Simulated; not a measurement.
Spin states of PtH2, started bent 150. Each multiplicity (1, 3) was relaxed separately, from its own PBE0/def2-TZVP with def2 ECPs geometry; that of the singlet:

```xyz
3

Pt    -0.0117     0.0160    -0.7425
H      1.0250     0.0200     0.3558
H     -1.0132    -0.0361     0.3866
```

Charge 0. Energies are electronic, without zero-point terms. Runs at multiplicity 5 are not shown (unconverged, doubtful or too high), so this orders the listed states alone. The multiplicity alone is fixed; the spatial state is the one that the search reached.

Results with CCSD(T)/def2-TZVP with def2 ECPs (restricted for the singlet, unrestricted otherwise):

```tsv
state	ΔE (kcal/mol)	<S²> of the reference	point group	bonding	Hessian
singlet	0.0	0.00	C2v	same bonds, bent, 86°	minimum
triplet	42.0	2.02	C2v	same bonds, bent, 131°	minimum
```

- singlet: distances Pt1–H2 1.510 Å, Pt1–H3 1.510 Å; angles at Pt1 86°.
- triplet: distances Pt1–H2 1.598 Å, Pt1–H3 1.598 Å; angles at Pt1 131°.

Frozen orbitals beyond the core potentials: 0. Spin–orbit coupling is left out, which matters for heavy atoms.
